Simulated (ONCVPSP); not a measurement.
Pseudopotential generation for boron (B): ONCV, PBE, scalar-relativistic.

* Element: B (Z = 5)
* Generator: ONCVPSP 4.0.1
* Type: optimised norm-conserving Vanderbilt (ONCV)
* Functional: PBE
* Relativity: scalar-relativistic
* Frozen core: [He]
* Valence charge: 3
* Reference configuration: 2s1.5 2p1.5
* Partial waves: 2s: rc 1.70 bohr, ncon 5, nbas 7, qcut 4 1/bohr, 2 projectors, debl 1.1 Ha; 2p: rc 3.65 bohr, ncon 4, nbas 9, qcut 4.8 1/bohr, 2 projectors, debl 1.4 Ha; d scattering state at 0.05 Ha: rc 3.55 bohr, ncon 5, nbas 8, qcut 3.1 1/bohr, 2 projectors, debl 2.6 Ha
* Local potential: polynomial inside 1.20 bohr (lpopt 5, dvloc0 -1 Ha)
* Core correction: none

All-electron outer shells of the reference configuration (PBE, scalar-relativistic, ld1.x):

```tsv
shell	level (eV)	outermost node (bohr)	outermost maximum (bohr)
1s	-181.19	–	0.21
2s	-9.69	0.46	1.52
2p	-3.84	–	1.57
```

Task: Does the generator finish with these settings?

Result: No. ONCVPSP 4.0.1 stopped with "test_data: must have ncon+3 <= nbas <= ncon+5, l= 0": the input breaks a rule of the program on the basis size: nbas must lie between ncon + 3 and ncon + 5.

Time and hardware: the ONCVPSP run behind this lasted 0.01 s of wall time on one thread (processor not recorded).
